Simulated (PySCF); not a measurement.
silyloxysilylformaldehyde (CH6O2Si2), SMILES [SiH3]O[SiH2]C=O. Atoms are numbered in the order given.

```xyz
11

O     -3.1676     0.0464     0.5515
C     -1.9914    -0.0839     0.8068
Si    -0.6788     0.1759    -0.5792
O      0.8231    -0.0705     0.0735
Si     2.4798    -0.1250    -0.0428
H     -1.6585    -0.3563     1.8503
H     -0.9569    -0.7988    -1.6707
H     -0.8188     1.5659    -1.0964
H      3.0301    -0.4906     1.2894
H      2.8882    -1.1450    -1.0509
H      3.0071     1.2077    -0.4544
```

The structure is a stationary point at B3LYP-D3(BJ)/def2-SVP. The values are those of a single conformer.

Computed with PySCF with PBE/def2-TZVP.

ESP charges are fitted to the potential on shells at 1.4 to 2.0 van der Waals radii. Atomic charges (e):

```json
[
 {"atom": "O1", "IAO": "-0.34", "meta-Löwdin": "-0.33", "ESP fit": "-0.38", "Mulliken": "-0.21"},
 {"atom": "C2", "IAO": "-0.01", "meta-Löwdin": "0.05", "ESP fit": "0.34", "Mulliken": "0.01"},
 {"atom": "Si3", "IAO": "0.91", "meta-Löwdin": "0.78", "ESP fit": "0.29", "Mulliken": "0.31"},
 {"atom": "O4", "IAO": "-0.85", "meta-Löwdin": "-0.80", "ESP fit": "-0.31", "Mulliken": "-0.32"},
 {"atom": "Si5", "IAO": "0.82", "meta-Löwdin": "0.70", "ESP fit": "0.34", "Mulliken": "0.24"},
 {"atom": "H6", "IAO": "0.10", "meta-Löwdin": "0.07", "ESP fit": "0.00", "Mulliken": "0.08"},
 {"atom": "H7", "IAO": "-0.12", "meta-Löwdin": "-0.09", "ESP fit": "-0.05", "Mulliken": "-0.02"},
 {"atom": "H8", "IAO": "-0.12", "meta-Löwdin": "-0.09", "ESP fit": "-0.05", "Mulliken": "-0.02"},
 {"atom": "H9", "IAO": "-0.12", "meta-Löwdin": "-0.09", "ESP fit": "-0.06", "Mulliken": "-0.02"},
 {"atom": "H10", "IAO": "-0.13", "meta-Löwdin": "-0.10", "ESP fit": "-0.06", "Mulliken": "-0.03"},
 {"atom": "H11", "IAO": "-0.13", "meta-Löwdin": "-0.10", "ESP fit": "-0.06", "Mulliken": "-0.03"}
]
```

Computed Mayer and Wiberg (Löwdin basis) orders of the bonds:
```tsv
bond	Mayer	Wiberg
O1–C2	2.05	2.81
C2–Si3	0.93	1.10
Si3–O4	1.17	1.60
O4–Si5	1.16	1.60
C2–H6	0.87	0.89
Si3–H7	0.92	0.92
Si3–H8	0.92	0.92
Si5–H9	0.94	0.97
Si5–H10	0.94	0.97
Si5–H11	0.94	0.97
```
